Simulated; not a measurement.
Ionisation ladder of fermium, from Fm LXVII to Fm LXXXVIII. Each ion is in the ground configuration listed by NIST, and IE = E(next ion) - E(this ion). Calculated with a radial shooting solver on a logarithmic mesh with Libxc functionals: Dirac Kohn-Sham, exchange-only PBE, spin-unpolarised, spherical densities, finite nucleus; open shells fill j = l - 1/2 first; Fermi nuclear charge, rms radius 5.89 fm (estimated from 0.836 A^(1/3) + 0.57 fm).

| species | configuration | E (hartree) | IE, Delta-SCF (eV) | <r> HOMO (bohr) | IE, NIST (eV) | kind | error (eV) |
|---|---|---|---|---|---|---|---|
| Fm LXVII | [Ar] 3d10 4s2 4p4 | -31045.6777 | 4759.5 | 0.275 | 4760 | theory | -0.5 |
| Fm LXVIII | [Ar] 3d10 4s2 4p3 | -30870.7681 | 4843.3 | 0.274 | 4840 | theory | +3.3 |
| Fm LXIX | [Ar] 3d10 4s2 4p2 | -30692.7789 | 5439.0 | 0.247 | 5420 | theory | +19.0 |
| Fm LXX | [Ar] 3d10 4s2 4p1 | -30492.9011 | 5532.6 | 0.246 | 5510 | theory | +22.6 |
| Fm LXXI | [Ar] 3d10 4s2 | -30289.5817 | 5791.5 | 0.251 | 5760 | theory | +31.5 |
| Fm LXXII | [Ar] 3d10 4s1 | -30076.7492 | 5883.6 | 0.250 | 5860 | theory | +23.6 |
| Fm LXXIII | [Ar] 3d10 | -29860.5322 | 9198.4 | 0.122 | 9200 | theory | -1.6 |
| Fm LXXIV | [Ar] 3d9 | -29522.4963 | 9388.5 | 0.122 | 9370 | theory | +18.5 |
| Fm LXXV | [Ar] 3d8 | -29177.4748 | 9580.0 | 0.121 | 9570 | theory | +10.0 |
| Fm LXXVI | [Ar] 3d7 | -28825.4155 | 9772.9 | 0.120 | 9770 | theory | +2.9 |
| Fm LXXVII | [Ar] 3d6 | -28466.2670 | 9967.2 | 0.120 | 9970 | theory | -2.8 |
| Fm LXXVIII | [Ar] 3d5 | -28099.9788 | 10162.8 | 0.119 | 10160 | theory | +2.8 |
| Fm LXXIX | [Ar] 3d4 | -27726.5016 | 10673.3 | 0.113 | 10660 | theory | +13.3 |
| Fm LXXX | [Ar] 3d3 | -27334.2641 | 10880.1 | 0.113 | 10860 | theory | +20.1 |
| Fm LXXXI | [Ar] 3d2 | -26934.4291 | 11088.2 | 0.112 | 11080 | theory | +8.2 |
| Fm LXXXII | [Ar] 3d1 | -26526.9463 | 11297.6 | 0.112 | 11280 | theory | +17.6 |
| Fm LXXXIII | [Ar] | -26111.7679 | 11873.1 | 0.131 | 11850 | theory | +23.1 |
| Fm LXXXIV | [Ne] 3s2 3p5 | -25675.4380 | 12051.4 | 0.130 | 12020 | theory | +31.4 |
| Fm LXXXV | [Ne] 3s2 3p4 | -25232.5562 | 12230.0 | 0.130 | 12220 | theory | +10.0 |
| Fm LXXXVI | [Ne] 3s2 3p3 | -24783.1137 | 12408.5 | 0.130 | 12390 | theory | +18.5 |
| Fm LXXXVII | [Ne] 3s2 3p2 | -24327.1092 | 14242.9 | 0.112 | 14180 | theory | +62.9 |
| Fm LXXXVIII | [Ne] 3s2 3p1 | -23803.6920 | 14449.4 | 0.112 | 14400 | theory | +49.4 |

Reference values: NIST Atomic Spectra Database (exp. = measured, semi-emp. = semi-empirical, theory = theoretical value adopted there). The ionisation energy per charge of the ion left behind rises most, in proportion, at Fm LXXIII ([Ar] 3d10), from 81.716 to 126.01 eV. Spin polarisation and multiplet splitting are left out, so open shells lie too high by an amount that depends on their filling.

Beside tabulated values, note that spin-unpolarised runs miss the spin-polarisation part of the exchange energy of open shells.

Time and hardware: 23 timed runs behind this took 0.05 to 0.1 s of wall time each (median 0.07 s), on one thread (processor not recorded).
